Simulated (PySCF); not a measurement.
## Which determinant of AtSe lies lowest?

Unrestricted PBE0; At cc-pVDZ-PP with ECP60, Se cc-pVDZ-PP with ECP10; scalar-relativistic core potentials (PySCF 2.14). Outer shells of the fragments: At 5d10 6s2 6p5; Se 3d10 4s2 4p4.

Followed along the bond (rough minima from three points):

| 2Ms+1 | unpaired | ⟨S²⟩ at the start | R at minimum (Å) | Te (eV) |
| --- | --- | --- | --- | --- |
| 2 | π ↑ | 0.75 | 2.57 | 0.00 |
| 4 | σ ↑, π ↑↑ | 3.76 | none in the scan | ≤ 1.11 |

Solutions found at the starting distance of 2.540 Å, counted from the lowest of them; the search is not exhaustive and high or unbound solutions are not listed, so other states can lie among these:

| 2Ms+1 | unpaired | term | E (eV) | ⟨S²⟩ | ⟨Lz²⟩ | μ (D) |
| --- | --- | --- | --- | --- | --- | --- |
| 2 | π ↑ | ²Π | 0.00 | 0.75 | 1.00 | -1.04 |
| 4 | σ ↑, π ↑↑ | ⁴Σ⁻ | 1.53 | 3.76 | 0.00 | 0.15 |
| 2 | σ ↓, π ↑↑ | mixed | 1.98 | 1.76 | 0.00 | 0.06 |
| 2 | σ ↑, π ↑↓ | mixed | 2.01 | 1.76 | 2.01 | -0.13 |
| 2 | σ ↑ | mixed | 2.78 | 0.94 | 2.00 | -0.84 |
| 4 | σ ↑, π ↑↑ | mixed | 3.62 | 3.75 | 2.01 | -2.62 |
| 4 | σ ↑↑, π ↑ | ⁴Π | 4.58 | 3.75 | 1.00 | -0.73 |
| 2 | π ↑ | mixed | 5.30 | 1.19 | 1.02 | 0.07 |

A term symbol is given only where ⟨S²⟩ and ⟨Lz²⟩ are close to those of a pure state; real π, δ and φ orbitals otherwise mix terms. A positive dipole means At(−)Se(+).

These are scalar-relativistic numbers at best; spin–orbit coupling would shift them, the dissociation energy most. Counting both spins, an empty level lies below a filled one in some of these solutions, because spin and occupation are held.

Cost: the PySCF run behind this (2 atoms in its input) took 6.9 s (wall time) on one thread of Arm Neoverse V2. The host was shared, so the time is rough.
